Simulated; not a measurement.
Cost and result for the atomization energy of CH₉B₂NSi, SMILES `BCB(N)[SiH3]` (14 atoms, 13 bonds).

Z-matrix (Å, degrees):
```
C
B 1 1.600
B 1 1.539 2 99.6
H 1 1.091 2 109.4 3 120.3
H 1 1.094 2 108.3 3 -118.9
Si 2 2.022 1 121.4 3 -108.2
N 2 1.393 1 119.2 3 69.9
H 3 1.199 1 121.2 2 84.5
H 3 1.200 1 120.5 2 -90.2
H 6 1.491 2 110.9 1 55.8
H 6 1.492 2 110.8 1 -62.9
H 6 1.494 2 112.6 1 176.7
H 7 1.006 2 123.3 1 179.5
H 7 1.009 2 123.2 1 0.5
```

Total charge 0; spin multiplicity 1. The geometry is a stationary point of PBE0-D4/def2-TZVP. It is one conformer, not always the lowest. Program: an electronic-structure code. All runs use 4 threads of an INTEL XEON PLATINUM 8581C on a shared host. Times are those of one run each, without the atoms' runs, and a repeat can differ threefold. Electronic energies, without spin–orbit coupling; frozen cores. CCSD(T)/CBS adds CCSD(T) − MP2 in def2-TZVPP to the MP2 limit, and its time is that of the two runs behind it. T1 = 0.013. HSE06 is the plane-wave form, built on full-range PBE exchange.

CCSD(T)/CBS is a level of theory with its own doubt, some kJ/mol a heavy atom from the limit and from the frozen cores, so smaller differences don't rank the functionals.

| level | functions | wall time | atomization (kJ/mol) | difference from CCSD(T)/CBS | per bond |
| --- | --- | --- | --- | --- | --- |
| LDA (SPW92)/def2-TZVPP | 292 | 1.2 s | 5587.2 | 633.8 | 48.8 |
| BLYP-D4/def2-TZVPP | 292 | 1.6 s | 4968.2 | 14.8 | 1.1 |
| PBE-D4/def2-TZVPP (with forces) | 292 | 1.9 s | 5033.3 | 79.9 | 6.1 |
| PBE0-D4/def2-TZVPP | 292 | 2.4 s | 4985.6 | 32.2 | 2.5 |
| HSE06-D4/def2-TZVPP | 292 | 2.4 s | 4988.2 | 34.8 | 2.7 |
| BHLYP-D4/def2-TZVPP | 292 | 2.5 s | 4909.1 | -44.3 | -3.4 |
| r2SCAN-D4/def2-TZVPP (with forces) | 292 | 2.8 s | 4992.0 | 38.6 | 3.0 |
| CCSD(T)/def2-SVP | 119 | 4.1 s | 4724.2 | -229.2 | -17.6 |
| PBE-QIDH/def2-TZVPP | 292 | 4.6 s | 4946.5 | -6.9 | -0.5 |
| ωB97M-V/def2-TZVPP (with forces) | 292 | 8 s | 4997.2 | 43.8 | 3.4 |
| MP2/def2-QZVPP | 568 | 22 s | 4941.0 | -12.4 | -1.0 |
| CCSD(T)/def2-TZVPP | 292 | 110 s | 4841.3 | -112.1 | -8.6 |
| CCSD(T)/CBS(def2) | – | 2.2 min | 4953.4 | 0.0 | 0.0 |

From BLYP to BHLYP (50 % exact exchange), in def2-TZVPP and without D4, the atomization energy moves by −31.7 kJ/mol: exact exchange takes away binding that semilocal exchange gives to molecules. At CCSD(T), def2-SVP lies −229.2 kJ/mol from the extrapolated value and def2-TZVPP −112.1 kJ/mol: correlation converges slowly with the basis, and small sets miss more of it in the bonded molecule than in its fragments. In def2-TZVPP, CCSD(T) changes the Hartree–Fock value by +1062.1 kJ/mol (the triples alone add +55.1 kJ/mol) and MP2 changes it by +1095.4 kJ/mol; breaking electron pairs costs correlation energy, which Hartree–Fock lacks.

Hardware for the timed runs behind this: 2 to 4 threads of Intel Xeon Platinum 8581C (where recorded). Some machines were shared, and the program was a development build.
